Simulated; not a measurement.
Input (CAM-B3LYP/def2-TZVPD):

Input:
```yaml
crystal:
  periodic: [false, false, false]
  atoms:
    - {symbol: Si, position_ang: [-0.26309224, -0.33452647, 0.36030131]}
    - {symbol: H, position_ang: [-1.07592726, -1.32984891, -0.45101478]}
    - {symbol: F, position_ang: [0.52880206, 0.66813551, -0.51035595]}
basis:
  gaussian:
    orbitals: def2-TZVPD
hamiltonian:
  xc: {name: CAM-B3LYP}
total_charge: 1
magnetization: {spin_polarized: true, initial_magnetization: 1}
output: {forces: true}
```

End of the output:

```
integrals: 0.02 GiB planned
532 factors; their error is unknown
integrals: 0.05 GiB planned
174 factors; integrals over basis functions are off by at most 4.1e-5 eV
mean field: 0.30 GiB planned
mean field evaluation 1: about -10590.0912 eV, gradient 6.6e1 eV
mean field evaluation 2: about -10523.6214 eV, gradient 1.5e2 eV
mean field evaluation 4: about -10602.2328 eV, gradient 1.7e0 eV
mean field evaluation 8: about -10602.2501 eV, gradient 4.0e-2 eV
mean field evaluation 16: about -10602.2591 eV, gradient 9.7e-5 eV
mean field -10602.25911341 eV, -389.6258359485 hartree, gradient 2.1e-5 eV, S^2 0.756627; 0 other end points of the search recorded, 0 dependent functions left out
the calculation of the forces begins
reference -10602.25920438 eV, -389.6258392917 hartree; 12, 11 occupied and 80, 81 virtual orbitals, 532 factors
Total energy: -10602.25920438 eV, -389.6258392917 hartree
Atom 0 at    -0.263092    -0.334526     0.360301 Å, force     0.118694     0.151924    -0.213063 eV/Å
Atom 1 at    -1.075927    -1.329849    -0.451015 Å, force     0.039846     0.048802     0.039269 eV/Å
Atom 2 at     0.528802     0.668136    -0.510356 Å, force    -0.158540    -0.200726     0.173794 eV/Å
Dipole moment:    -0.424873    -0.536395     0.388555 e Å
```
